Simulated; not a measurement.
Computed with an electronic-structure code on PBE0-D4/def2-TZVP structures; ΔE is electronic, products minus reactants. CCSD(T)/CBS is the MP2 limit (def2-TZVPP, def2-QZVPP) plus CCSD(T) − MP2 in def2-TZVPP, frozen cores. This one scheme is used for every species. DFT in def2-TZVPP. B3LYP here is the variant with VWN-RPA as its local correlation; programs differ in this. HSE06 is defined as in plane-wave codes. Scalar relativity is left out up to krypton. One conformer a species, not always the lowest.

Consider the cleavage of the Zn–B bond: `[CH3][Zn][BH]F` + `C#CO` → `C#C[O][Zn][CH3]` + `BF`.

| level | ΔE (kJ/mol) | difference from CCSD(T)/CBS |
| --- | --- | --- |
| PBE-D4 | -104.0 | 17.0 |
| revPBE-D4 | -106.3 | 14.7 |
| BLYP-D4 | -115.6 | 5.4 |
| r2SCAN-D4 | -118.7 | 2.3 |
| B97M-V | -117.9 | 3.1 |
| PBE0-D4 | -109.9 | 11.1 |
| B3LYP-D4 | -119.0 | 2.0 |
| r2SCANh-D4 | -119.4 | 1.6 |
| r2SCAN0-D4 | -120.6 | 0.4 |
| HSE06-D4 | -110.3 | 10.7 |
| BHLYP-D4 | -127.3 | -6.3 |
| ωB97X-V | -116.8 | 4.2 |
| B2PLYP | -123.9 | -2.9 |
| PBE-QIDH | -121.3 | -0.3 |
| PBE | -102.7 | 18.3 |
| revPBE | -102.9 | 18.1 |
| BLYP | -113.0 | 8.0 |
| r2SCAN | -118.3 | 2.7 |
| PBE0 | -108.8 | 12.2 |
| B3LYP | -117.0 | 4.0 |
| r2SCANh | -119.0 | 2.0 |
| r2SCAN0 | -120.1 | 0.9 |
| HSE06 | -109.2 | 11.8 |
| BHLYP | -125.8 | -4.8 |
| CAM-B3LYP | -119.2 | 1.8 |
| LC-ωPBE | -111.2 | 9.8 |
| RPA@PBE/def2-TZVPP | -120.4 | 0.6 |
| HF/def2-SVP | -141.4 | -20.4 |
| MP2/def2-SVP | -137.6 | -16.6 |
| HF/def2-TZVPP | -140.3 | -19.3 |
| MP2/def2-TZVPP | -129.5 | -8.5 |
| SCS-MP2/def2-TZVPP | -130.4 | -9.4 |
| CCSD/def2-TZVPP | -122.8 | -1.8 |
| CCSD(T)/def2-TZVPP | -121.9 | -0.9 |
| HF/def2-QZVPP | -143.7 | -22.7 |
| MP2/def2-QZVPP | -130.1 | -9.1 |
| SCS-MP2/def2-QZVPP | -130.9 | -9.9 |
| HF/CBS(def2) | -144.2 | -23.2 |
| MP2/CBS(def2) | -128.5 | -7.5 |
| CCSD/CBS(def2) | -121.9 | -0.9 |
| CCSD(T)/CBS | -121.0 | 0 |

Largest T1 diagnostic among the species: 0.016.

In def2-TZVPP, CCSD(T) changes the Hartree–Fock value by +18.4 kJ/mol (the triples alone add +0.9 kJ/mol) and MP2 changes it by +10.9 kJ/mol. From PBE to PBE0 (25 % exact exchange), in def2-TZVPP and without D4, ΔE moves by −6.1 kJ/mol.

CCSD(T)/CBS has its own doubt, a few kJ/mol, so smaller differences from it don't rank the levels.

Wall-clock times of runs on species here (4 to 9 atoms): CCSD(T)/def2-SVP single point (2 runs), 0.2 to 0.3 s each on 2 to 4 threads; BLYP-D4/def2-TZVPP single point (4 runs), 0.3 to 3.3 s each on 2 to 4 threads; LC-wPBE/def2-TZVPP single point (3 runs), 0.55 to 3.5 s each on 2 to 4 threads; r2SCANh-D4/def2-TZVPP single point (4 runs), 0.65 to 6 s each on 2 to 4 threads; B97M-V/def2-TZVPP single point (4 runs), 1.1 to 12 s each on 2 to 4 threads; PBE0-D4/def2-TZVP vibrational analysis (4 runs), 2.1 to 68 s each on 2 to 4 threads, plus one NVIDIA H100 GPU for one of the runs. They ran on various AMD EPYC, Arm Neoverse and Intel Xeon processors (where recorded). Some hosts and some GPUs were shared, and the program was a development build.
